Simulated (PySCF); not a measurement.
Spectra and structures to be paired. Computed with TDDFT PBE0/def2-SVPD, vertical, gas phase, core orbitals frozen in the response in PySCF. Geometries: PBE0-D3(BJ)/def2-SVP; one conformer of each isolated species. Triplets are in the Tamm–Dancoff approximation.

A. `CC[BH-]1[NH2+][BH2-][NH2+]1`
B. `C[Si@H](O)C#N`
C. `FC(F)[C@H]1[C@H]2C=C[C@@H]1C=C2`
D. `C#C/C=C\c1ccco1`

Lowest singlet levels (six at most, fewer where fewer were computed) with oscillator strengths:

1. 4.97 eV (f 0.000); 5.69 eV (f 0.012); 6.62 eV (f 0.021); 6.89 eV (f 0.124); 6.98 eV (f 0.012); 7.13 eV (f 0.024)
2. 6.81 eV (f 0.003); 7.20 eV (f 0.002); 7.32 eV (f 0.011); 7.41 eV (f 0.002); 7.75 eV (f 0.003); 7.82 eV (f 0.011); T1 5.69 eV
3. 6.94 eV (f 0.001); 7.09 eV (f 0.011); 7.30 eV (f 0.003); 7.45 eV (f 0.005); 7.48 eV (f 0.010); 7.76 eV (f 0.004); T1 6.78 eV
4. 4.13 eV (f 0.515); 4.90 eV (f 0.000); 5.40 eV (f 0.001); 5.46 eV (f 0.021); 5.76 eV (f 0.027); 6.05 eV (f 0.001)

Question: Which spectrum belongs to which structure?

Answer: 1 = C, 2 = B, 3 = A, 4 = D.
- A: S1 at 6.94 eV, HOMO→LUMO (98%); Löwdin shares by element: HOMO nitrogen 24%, carbon 23% or more, boron 16% or more (atoms not listed hold the other 36%); LUMO boron 46%, hydrogen 16% or more (atoms not listed hold the other 38%); HOMO -7.77 and LUMO 0.27 eV.
- B: S1 at 6.81 eV, HOMO→LUMO (71%), HOMO-3→LUMO (10%); Löwdin shares by element: HOMO oxygen 20%, silicon 19%, hydrogen 18% or more, nitrogen 15% (atoms not listed hold the other 29%); LUMO carbon 23% or more, silicon 22%, nitrogen 22%, oxygen 14% (atoms not listed hold the other 19%); HOMO -9.35 and LUMO -0.83 eV.
- C: S1 at 4.97 eV, HOMO→LUMO (98%); Löwdin shares by element: HOMO carbon 86% or more; LUMO carbon 68% or more (atoms not listed hold the other 32%); HOMO -6.93 and LUMO -0.82 eV; point group Cs, 1 of its 6 listed states under f = 0.0005.
- D: S1 at 4.13 eV, HOMO→LUMO (98%); Löwdin shares by element: HOMO carbon 56% or more (atoms not listed hold the other 44%); LUMO carbon 59% or more (atoms not listed hold the other 41%); HOMO -6.13 and LUMO -1.63 eV; point group Cs, 1 of its 6 listed states under f = 0.0005.
A and B have S1 within 0.14 eV of each other; their strongest listed levels stand at 7.09 eV (f 0.011) and 7.82 eV (f 0.011).

Time and hardware: 4 timed runs behind this (TDDFT PBE0/def2-SVPD; inputs of 10 to 18 atoms) took 25 s to 4.1 min of wall time each, on one thread of AMD EPYC 9R45 or Arm Neoverse V1 (where recorded). Some hosts were shared with other jobs.
